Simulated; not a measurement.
Input (B2PLYP/def2-TZVPD):

Input:
```yaml
crystal:
  periodic: [false, false, false]
  atoms:
    - {symbol: Zn, position_ang: [-0.00000000, -0.00000000, -1.19207630]}
    - {symbol: Br, position_ang: [0.00000000, 0.00000000, 1.02177969]}
basis:
  gaussian:
    orbitals: def2-TZVPD
hamiltonian:
  xc: {name: B2PLYP}
total_charge: 1
magnetization: {spin_polarized: false}
correlation: {electrons: outside_noble_gas}
```

Output:

```
WARN dft: RAYON_NUM_THREADS=1 ignored (pool sized by the plan → 1); use --threads N
Functional definition: B2PLYP
integrals: 0.07 GiB planned
781 factors; integrals over basis functions are off by at most 1.1e-3 eV
mean field: 0.44 GiB planned
mean field evaluation 1: about -118429.1525 eV, gradient 4.1e1 eV
mean field evaluation 2: about -118429.2294 eV, gradient 4.1e1 eV
mean field evaluation 4: about -118433.7974 eV, gradient 4.9e0 eV
mean field evaluation 8: about -118433.8294 eV, gradient 6.7e-1 eV
mean field evaluation 16: about -118433.8299 eV, gradient 6.3e-5 eV
mean field -118433.82992970 eV, -4352.3629725834 hartree, gradient 3.3e-6 eV, S^2 0.000000; 0 other end points of the search recorded, 0 dependent functions left out
23 core orbitals not correlated
reference -118433.83005881 eV, -4352.3629773280 hartree; 9, 9 occupied and 76, 76 virtual orbitals, 781 factors
second order -17.63874053 eV of doubles, -0.00000000 eV of singles
Total energy: -118438.59251875 eV, -4352.5379945028 hartree
```
